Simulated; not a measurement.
Ideal-gas functions of GaH$_{6}$NSi, SMILES `[NH2][GaH][SiH3]` at 298.15 K and 1 bar, from a frequency run at PBE0-D4/def2-TZVP.

Molar mass 117.86 g/mol, point group Cs (symmetry number 1), electronic degeneracy 1, moments of inertia 38.691, 182.006, 214.891 u Å². Harmonic wavenumbers (cm⁻¹, unscaled): 55, 116, 298, 333, 338, 455, 488, 562, 586, 702, 759, 870, 939, 940, 1564, 1970, 2201, 2210, 2211, 3610, 3716.

Use S(trans) = R[1.5 ln M + 2.5 ln T − 1.1517]; rotational temperatures θ = 24.2544 K / I; S(rot) = R[ln(√π/σ · √(T³/θAθBθC)) + 1.5]; for each mode x = 1.438777 ν̃/T, S = R[x/(eˣ − 1) − ln(1 − e⁻ˣ)] and H = RT x/(eˣ − 1); 1 cm⁻¹ = 0.0119627 kJ/mol; R = 8.31446 J/(mol·K).

Q: By hand: the entropy, in J/(mol·K).

A: Translation 168.3. Rotation: θ = 0.6269, 0.1333, 0.1129 K, giving 107.7. Vibration, mode by mode: 19.37, 13.25, 5.98, 5.21, 5.11, 3.27, 2.88, 2.18, 1.98, 1.27, 1.02, 0.66, 0.50, 0.50, 0.04, 0.01, 0.00, 0.00, 0.00, 0.00, 0.00, in all 63.2. Electronic 0.0. Sum 339.2 J/(mol·K).

Q: By hand: H − E and G − E in kJ/mol, counted from the electronic energy.

A: Zero-point energy ½ × 24923 × 0.0119627 = 149.1; thermal vibration 10.3; translation, rotation and pV give 4 RT = 9.9. H − E = 169.3 kJ/mol, and G − E = 169.3 − 298.15 × 339.2/1000 = 68.2 kJ/mol.

Vibration gives 19 % of the entropy, 32.6 J/(mol·K) of it from the modes under 150 cm⁻¹: soft modes count most, and the harmonic formula is weakest for them. The sum counts one conformer and one mirror image; others add a mixing term.

Wall times of runs on this molecule (9 atoms): PBE0-D4/def2-TZVP relaxation, 48 s; PBE0-D4/def2-TZVP vibrational analysis, 1.8 min. They ran on 2 threads of Arm Neoverse V2. The hosts were shared with other jobs. The program was a development build.
